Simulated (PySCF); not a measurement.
## How methods differ on the ionisation energy of U⁶²⁺

U⁶²⁺ [Ar] 3d10 4s2 (1S) → U⁶³⁺ [Ar] 3d10 4s1 (2S), as a difference of total energies. Computed with PySCF 2.14 in an uncontracted even-tempered set (18 s from 10 bohr⁻², ratio 2.5; 14 p from 13 bohr⁻², ratio 2.5; 7 d from 23 bohr⁻², ratio 2.5; 4 f from 58 bohr⁻², ratio 2.7; 4 g from 87 bohr⁻², ratio 2.7), with the spin-free X2C one-electron Hamiltonian (Gaussian nucleus). Correlated levels: outer shells: [Ne] frozen; virtual orbitals above 40 to 60 times the deepest correlated orbital energy dropped. The calculations carry no spin-orbit coupling.

```
                method  ionisation energy (eV)
                   UHF                  4505.7
                   LDA                  4516.3
                   PBE                  4517.9
                  PBE0                  4515.1
                r2SCAN                  4509.6
                  BLYP                  4517.4
               r2SCAN0                  4509.1
    MP2 (outer shells)                  4508.7
SCS-MP2 (outer shells)                  4508.6
```

Q: How much does correlation contribute at MP2 (outer shells)?

A: 4508.7 − (4505.7) = 3.0 eV, measured against UHF.

Breit and QED terms and the two-electron picture change are absent.

For comparison: 4513 ± 15 eV (theoretical estimate listed by NIST; NIST Atomic Spectra Database, ionization energies).
